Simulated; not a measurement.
Input file:

```yaml
crystal:
  periodic: [false, false, false]
  atoms:
    - { symbol: O, position_ang: [-1.258308, 1.170383, -0.650671] }
    - { symbol: Si, position_ang: [0.007531, 0.616604, 0.25244] }
    - { symbol: C, position_ang: [0.246429, -1.114304, 0.809305] }
    - { symbol: O, position_ang: [1.186218, -0.225543, -0.661145] }
    - { symbol: H, position_ang: [-1.675998, 0.567834, -1.278295] }
    - { symbol: H, position_ang: [0.446558, 1.778662, 1.042175] }
    - { symbol: H, position_ang: [-0.416852, -1.843818, 0.305933] }
    - { symbol: H, position_ang: [1.464421, -0.949819, 0.180267] }
basis:
  gaussian: { orbitals: def2-SVP }
hamiltonian:
  xc: b3lyp
phonons: {}
```

Command:

```bash
$ dft run input.yaml --threads 1 --pin off --max-ram 2048MiB --backend cpu --events-out ev --progress --plain --runs-dir out
```

Hardware: 1 thread of Arm Neoverse V1, on a shared host.

Question: Roughly how long does this run take, and how much memory?

Answer: 85 s, with a peak of 0.15 GiB, for 0 ionic steps.
